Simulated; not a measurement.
Results of a calculation; reference values are marked as such.
The plutonium ion Pu31+, 63 electrons, occupied as [Kr] 4d10 4f14 5s2 5p1.

Code: a radial shooting solver on a logarithmic mesh with Libxc functionals. Model: non-relativistic Kohn-Sham, PBE, spin-polarised, spherical densities, point nucleus; open shells are filled with parallel spins first (spin-orbit coupling, left out, can overturn this in heavy ions); relativity is left out, which matters for an element this heavy.

Energy parts (hartree):
part                       energy
total                 -26590.1079
kinetic                26586.1845
electron-nucleus      -60944.7460
Hartree                 8184.2146
exchange-correlation    -415.7608

Orbitals (lengths in bohr, moments of r in powers of bohr):
orbital  occ.  eigenvalue (hartree)  <1/r>      <r>
1s up       1             -3893.761  93.44  0.01608
1s down     1             -3893.749  93.44  0.01608
2s up       1             -705.2960  22.18  0.06724
2s down     1             -705.2901  22.18  0.06724
2p up       3             -684.0294  22.23  0.05668
2p down     3             -684.0192  22.23  0.05668
3s up       1             -202.6390  8.765   0.1669
3s down     1             -202.6320  8.765   0.1669
3p up       3             -192.2002  8.732   0.1582
3p down     3             -192.1914  8.732   0.1582
3d up       5             -172.7388  8.686   0.1368
3d down     5             -172.7301  8.686   0.1368
4s up       1             -74.34582  4.029   0.3514
4s down     1             -74.32854  4.030   0.3513
4p up       3             -69.46873  3.959   0.3498
4p down     3             -69.45022  3.959   0.3497
4d up       5             -60.38460  3.822   0.3434
4d down     5             -60.36539  3.823   0.3433
4f up       7             -47.81016  3.615   0.3244
4f down     7             -47.79155  3.616   0.3242
5s up       1             -37.07811  2.109   0.6560
5s down     1             -36.96958  2.110   0.6559
5p up       1             -34.93121  2.054   0.6678
5p down     0             -34.82301  2.055   0.6678

The highest occupied level is 5p up at -950.53 eV. For comparison, the ionisation energy in NIST's Atomic Spectra Database is 1070 eV (theoretical). In exact Kohn-Sham theory the highest level is minus the ionisation energy; the functional's error, spin-orbit coupling or QED terms that a run lacks, the filling of open shells and the uncertainty of a tabulated value can all part the two. Virial ratio -V/T = 2.00015. The density falls to 0.001 e/bohr^3 at r = 1.41 bohr.

Run time: the run behind this needed 0.19 s of wall time on one thread (processor not recorded).
